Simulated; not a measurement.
C2H5NSi can be A, `NC#C[SiH3]`, or B, `[SiH3]C1C=N1`.

Isolated molecules relaxed with PBE0-D4/def2-TZVP; ΔE leaves out vibrations. CCSD(T)/CBS is the MP2 limit (def2-TZVPP, def2-QZVPP) plus CCSD(T) − MP2 in def2-TZVPP, frozen cores. Functionals use def2-TZVPP. B3LYP here is the variant with VWN-RPA as its local correlation; programs differ in this. Each species was taken in one conformer, which may not be the lowest.

A:

```xyz
9

N    -1.162   -1.356   -1.659
C    -0.529   -0.615   -0.748
C     0.005    0.055    0.111
Si    0.802    1.055    1.385
H    -1.431   -0.885   -2.509
H    -0.796   -2.283   -1.813
H     1.087    2.412    0.849
H     2.083    0.421    1.795
H    -0.058    1.196    2.589
```

B:

```xyz
9

Si    0.707   -0.892   -0.592
C    -0.659    0.027    0.293
C    -0.604    1.447    0.597
N    -0.310    0.790    1.609
H     0.303   -1.165   -1.998
H     1.935   -0.055   -0.584
H     0.986   -2.192    0.073
H    -1.645   -0.439    0.311
H    -0.715    2.479    0.290
```

Problem. Which isomer does CCSD(T)/CBS put lower? Give the gap. (An estimate is asked.)

Solution. The calculation gave: A, by 79.2 kJ/mol.

Problem. Give E(B) − E(A) in kJ/mol with r2SCAN-D4, CCSD(T)/def2-TZVPP, PBE-D4, B3LYP, CCSD/def2-TZVPP, B2PLYP, HF/def2-TZVPP. (Best estimate.)

Solution. Computed: r2SCAN-D4 80.9, CCSD(T)/def2-TZVPP 74.9, PBE-D4 72.2, B3LYP 92.5, CCSD/def2-TZVPP 79.2, B2PLYP 89.1, HF/def2-TZVPP 104.6. None reverses the order clearly.

Problem. Does the order hold for the free energy at 298.15 K (harmonic terms from PBE0-D4)? (An estimate is asked.)

Solution. The program gave: Yes: G(B) − G(A) = +82.6 kJ/mol, for one conformer each. Modes under 60 cm⁻¹, often nearly free rotors, make the harmonic entropy too high.

Largest T1 diagnostic: 0.013.

At CCSD(T), def2-SVP lies −18.2 kJ/mol from the extrapolated value and def2-TZVPP −4.3 kJ/mol. In def2-TZVPP, CCSD(T) changes the Hartree–Fock value by −29.7 kJ/mol (the triples alone add −4.3 kJ/mol) and MP2 changes it by −24.5 kJ/mol.

Wall-clock times of runs on species here (9 atoms): CCSD(T)/def2-SVP single point (2 runs), 2 to 2.8 s each; PBE0-D4/def2-TZVPP single point (2 runs), 2.3 to 2.8 s each; r2SCAN-D4/def2-TZVPP single point (2 runs), 4.3 to 4.9 s each; PBE0-D4/def2-TZVP relaxation (2 runs), 18 s each; CCSD(T)/def2-TZVPP single point (2 runs), 51 to 71 s each; PBE0-D4/def2-TZVP vibrational analysis (2 runs), 98 s to 2 min each. They ran on 2 threads of Arm Neoverse V1 or Arm Neoverse V2. The hosts were shared with other jobs. The program was a development build.
